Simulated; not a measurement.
Reaction (formal exchange of groups at a Te–C bond): `CB[Te]C` + `[AlH3]` → `CB[Te][AlH2]` + CH₄

Program: an electronic-structure code. Geometries: PBE0-D4/def2-TZVP. ΔE: electronic, gas phase. CCSD(T)/CBS adds triple-zeta CCSD(T) − MP2 to the extrapolated MP2 energy (def2 sets, frozen cores). This one scheme is used for every species. DFT in def2-TZVPP. Elements past krypton have def2 core potentials. For Te outer-core shells are correlated without core-valence functions, which leaves a few kJ/mol of doubt a bond. Each species was taken in one conformer, which may not be the lowest.

```tsv
species	r2SCAN-D4 energy (Eh)
`CB[Te]C`	-373.38627
`[AlH3]`	-244.16815
`CB[Te][AlH2]`	-577.11361
CH₄	-40.50108
```

**Question.** Work out ΔE.

**Answer.** ΔE = (-577.11361) + (-40.50108) − (-373.38627) − (-244.16815) = -0.06027 Eh = -1.64 eV. CCSD(T)/CBS gives -1.57 eV.

Largest T1 diagnostic among the species: 0.013.

In def2-TZVPP, CCSD(T) changes the Hartree–Fock value by +0.10 eV (the triples alone add +0.01 eV) and MP2 changes it by +0.04 eV. From PBE to PBE0 (25 % exact exchange), in def2-TZVPP and without D4, ΔE moves by −0.05 eV.

Wall-clock times of runs on species here (4 to 11 atoms): PBE0-D4/def2-TZVPP single point (4 runs), 0.25 to 3.3 s each; CCSD(T)/def2-TZVPP single point (4 runs), 0.55 s to 3 min each. They ran on 2 to 4 threads of Arm Neoverse V1 (where recorded). Some hosts were shared, so the times are rough. The program was a development build.
